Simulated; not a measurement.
`[CH3][GeH2][C]#N` → acetonitrile + `[GeH2]` at 400 K and 1 bar (germylene formation by 1,1-elimination).

Calculated with an electronic-structure code (gas phase, PBE0-D4/def2-TZVP geometries, no zero-point term in ΔE). CCSD(T)/CBS is the MP2 limit (def2-TZVPP, def2-QZVPP) plus CCSD(T) − MP2 in def2-TZVPP, frozen cores. This one scheme is used for every species. For Ge outer-core shells are correlated without core-valence functions, which leaves a few kJ/mol of doubt a bond. Scalar relativity is left out up to krypton.

| species | CCSD(T)/CBS energy (Eh) | H − E (kJ/mol) | S (J/(mol·K)) |
| --- | --- | --- | --- |
| `[CH3][GeH2][C]#N` | -2209.91781 | 188.6 | 356.8 |
| `CC#N` | -132.59492 | 136.8 | 258.6 |
| `[GeH2]` | -2077.24753 | 42.4 | 231.0 |

H − E and S are ideal-gas, rigid-rotor, harmonic terms from PBE0-D4/def2-TZVP. 1 Eh = 2625.50 kJ/mol, R = 8.31446 J/(mol·K).

Q: By hand: ΔE, ΔH, ΔS and ΔG.

A: ΔE = (-132.59492) + (-2077.24753) − (-2209.91781) = 0.07536 Eh = 197.9 kJ/mol. Δ(H − E) = 136.8 + 42.4 − 188.6 = -9.4, so ΔH = 188.5 kJ/mol. ΔS = 258.6 + 231.0 − 356.8 = 132.8 J/(mol·K). ΔG = 188.5 − 400 × (132.8)/1000 = 135.4 kJ/mol.

Q: By hand: the equilibrium constant, and the temperature at which ΔG would vanish if ΔH and ΔS stayed fixed.

A: log₁₀ K = −ΔG/(RT ln 10) = -17.7. ΔG = 0 at ΔH/ΔS = 1419 K.

The number of gas molecules changes by +1, which sets the sign of ΔS. A doubt of 5 kJ/mol in ΔE shifts log₁₀ K by 0.7 here. These are equilibria of isolated gas molecules and say nothing of rates. Largest T1 diagnostic: 0.012 (customary marks: 0.02 for closed shells, 0.045 for open ones).

Wall times of runs on species here (3 to 9 atoms): PBE0-D4/def2-TZVPP single point (3 runs), 0.55 to 4.7 s each on 2 to 4 threads; CCSD(T)/def2-TZVPP single point (3 runs), 1.2 s to 1.8 min each on 2 to 4 threads; PBE0-D4/def2-TZVP vibrational analysis (3 runs), 3 s to 4.5 min each on 2 to 4 threads; MP2/def2-QZVPP single point, 48 s on 2 threads. The processor was Intel Xeon Platinum 8488C (where recorded). Some hosts were shared, and the program was a development build.
